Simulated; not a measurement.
Ta46+, 27 electrons, occupied as [Ar] 3d9 (the NIST ground configuration).

All-electron calculation, Dirac Kohn-Sham, LDA (Slater exchange, Perdew-Wang correlation), spin-unpolarised, spherical densities, finite nucleus; open shells fill j = l - 1/2 first; Fermi nuclear charge, rms radius 5.3507 fm. Program: a radial shooting solver on a logarithmic mesh with Libxc functionals.

Energy parts (hartree):
total: -14070.5366
kinetic: 15931.3376
electron-nucleus: -32348.0080
Hartree: 2564.0416
exchange-correlation: -217.9077

Orbitals (lengths in bohr, moments of r in powers of bohr; r(max) is where P^2 peaks):
[
 {"orbital": "1s1/2", "occ.": "2", "eigenvalue (hartree)": "-2559.194", "r(max)": "0.01169"},
 {"orbital": "2s1/2", "occ.": "2", "eigenvalue (hartree)": "-511.7489", "r(max)": "0.06701"},
 {"orbital": "2p1/2", "occ.": "2", "eigenvalue (hartree)": "-493.6939", "r(max)": "0.04984"},
 {"orbital": "2p3/2", "occ.": "4", "eigenvalue (hartree)": "-446.7766", "r(max)": "0.05655"},
 {"orbital": "3s1/2", "occ.": "2", "eigenvalue (hartree)": "-179.1211", "r(max)": "0.1865"},
 {"orbital": "3p1/2", "occ.": "2", "eigenvalue (hartree)": "-171.3284", "r(max)": "0.1742"},
 {"orbital": "3p3/2", "occ.": "4", "eigenvalue (hartree)": "-160.5970", "r(max)": "0.1874"},
 {"orbital": "3d3/2", "occ.": "4", "eigenvalue (hartree)": "-147.8372", "r(max)": "0.1459"},
 {"orbital": "3d5/2", "occ.": "5", "eigenvalue (hartree)": "-145.4420", "r(max)": "0.1495"},
 {"orbital": "4s1/2", "occ.": "0", "eigenvalue (hartree)": "-89.07364", "r(max)": "0.3896"},
 {"orbital": "4p1/2", "occ.": "0", "eigenvalue (hartree)": "-85.75273", "r(max)": "0.3837"},
 {"orbital": "4p3/2", "occ.": "0", "eigenvalue (hartree)": "-82.00268", "r(max)": "0.4036"},
 {"orbital": "4d3/2", "occ.": "0", "eigenvalue (hartree)": "-76.82180", "r(max)": "0.3830"},
 {"orbital": "4d5/2", "occ.": "0", "eigenvalue (hartree)": "-75.97932", "r(max)": "0.3885"},
 {"orbital": "4f5/2", "occ.": "0", "eigenvalue (hartree)": "-70.47154", "r(max)": "0.3142"},
 {"orbital": "4f7/2", "occ.": "0", "eigenvalue (hartree)": "-70.21507", "r(max)": "0.3163"}
]

The highest occupied level is 3d5/2 at -3957.7 eV. For comparison, the ionisation energy in NIST's Atomic Spectra Database is 4014 eV (theoretical). In exact Kohn-Sham theory the highest level is minus the ionisation energy, but local and semilocal functionals leave it too shallow, through self-interaction and a potential that decays too fast; potentials with the right tail come closer. Summed over all electrons, <r^2> = 0.7461 bohr^2, which gives a Langevin (diamagnetic) susceptibility term of -0.591 x 10^-6 cm^3/mol. The electron density at the nucleus is 1.3e+06 e/bohr^3. The density falls to 0.001 e/bohr^3 at r = 0.66 bohr.

Beside tabulated values, note that spin-unpolarised runs miss the spin-polarisation part of the exchange energy of open shells.

Run time: the run behind this needed 0.11 s of wall time on one thread (processor not recorded).
